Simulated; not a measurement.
`O[CH2][Al]([F])[Cl]` + orthosilicic acid → `O[Si](O)(O)[O][Al]([F])[Cl]` + CH₃OH  (ligand exchange at the Al–C bond)

Calculated with an electronic-structure code (gas phase, PBE0-D4/def2-TZVP geometries, no zero-point term in ΔE). CBS: MP2 limit from def2 TZ/QZ plus the TZ coupled-cluster correction, frozen cores. This one scheme is used for every species. Functionals use def2-TZVPP. Each species was taken in one conformer, which may not be the lowest.

| level | ΔE (kJ/mol) |
| --- | --- |
| r2SCAN-D4 | -170.1 |
| ωB97M-V | -166.2 |
| PBE-QIDH | -172.2 |
| revPBE | -150.7 |
| PBE0 | -160.1 |
| RPA@PBE/def2-TZVPP | -174.2 |
| CCSD(T)/def2-SVP | -184.0 |
| MP2/def2-TZVPP | -178.0 |

**Question.** What does CCSD(T)/CBS give? (Best estimate.)

**Answer.** Computed: -174.7 kJ/mol. The listed levels differ from it by 4.6, 8.5, 2.5, 24.0, 14.6, 0.5, -9.3, -3.3 kJ/mol.

Largest T1 diagnostic among the species: 0.011.

In def2-TZVPP, CCSD(T) changes the Hartree–Fock value by +21.7 kJ/mol (the triples alone add +3.7 kJ/mol) and MP2 changes it by +19.4 kJ/mol. From r2SCAN to r2SCAN0 (25 % exact exchange), in def2-TZVPP and without D4, ΔE moves by −4.3 kJ/mol. Leaving LDA and LC-ωPBE aside and taking each functional with its dispersion term where it has one, the values, not all of them listed here, spread over 33.5 kJ/mol, from BHLYP-D4 to PBE-D4. LDA lies +3.2 kJ/mol from PBE without D4.

CCSD(T)/CBS has its own doubt, a few kJ/mol and more with outer-core shells, so smaller differences from it don't rank the levels.

Wall times of runs on species here (6 to 11 atoms): PBE-D4/def2-TZVPP single point (4 runs), 1.4 to 9.5 s each on 2 threads; PBE0-D4/def2-TZVP vibrational analysis (4 runs), 29 s to 4.1 min each on 2 threads, plus one NVIDIA H100 GPU for one of the runs. The processor was Arm Neoverse V1 (where recorded). Some hosts and some GPUs were shared, so the times are rough. The program was a development build.
